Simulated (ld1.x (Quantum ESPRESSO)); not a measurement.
**PBE PAW dataset for Ra (Z = 88), scalar-relativistic all-electron reference.**

```json
{
  "Element": "radium",
  "Generator": "ld1.x (Quantum ESPRESSO) 7.5",
  "Type": "PAW",
  "Functional": "PBE",
  "Relativity": "scalar-relativistic",
  "Frozen core": "[Xe] 4f14 5d10",
  "Valence charge": "10",
  "Reference configuration": "6s2 6p6 6d0 7s1 7p0 (charge +1)",
  "Partial waves": "6s (bound): rcut 2.10, rcutus 2.20 bohr; 7s (bound): rcut 2.10, rcutus 2.20 bohr; 6p (bound): rcut 3.40, rcutus 4.25 bohr; 7p (bound, empty): rcut 3.40, rcutus 4.25 bohr; 6d (bound, empty): rcut 3.85, rcutus 4.60 bohr; 6d channel at 0.05 Ry: rcut 3.85, rcutus 4.60 bohr",
  "Local potential": "all-electron potential smoothed inside 2.80 bohr (lloc = -1)",
  "Core correction": "Bessel-smoothed model core, default radius (core density twice the valence density)",
  "Augmentation charge": "BESSEL, radius 1.55 bohr"
}
```

Does the generator finish with these settings?

Yes, a potential is produced and its reference levels are reproduced.

Is the overlap operator S = 1 + Σ q|β⟩⟨β| positive definite (Bessel basis up to 400 Ry)?

No: its lowest eigenvalue is -0.794, in the d channel, so the generalised eigenproblem breaks down once the basis is large enough.

Its largest configuration-test error is +11 meV (6s2 6p6 6d0 7s2 7p0). Test run stopped at test 2 of 7 (negative rho).

The ghost test of this file was not conclusive. Its overlap operator is not positive definite in a basis up to 400 Ry (lowest eigenvalue p -0.42, d -0.79), so the file is unfit for use: the generalised eigenproblem breaks down once the basis is large enough, and its test numbers describe a broken file.

Run time: the run behind this took 1.3 s of wall time on one thread (processor not recorded).
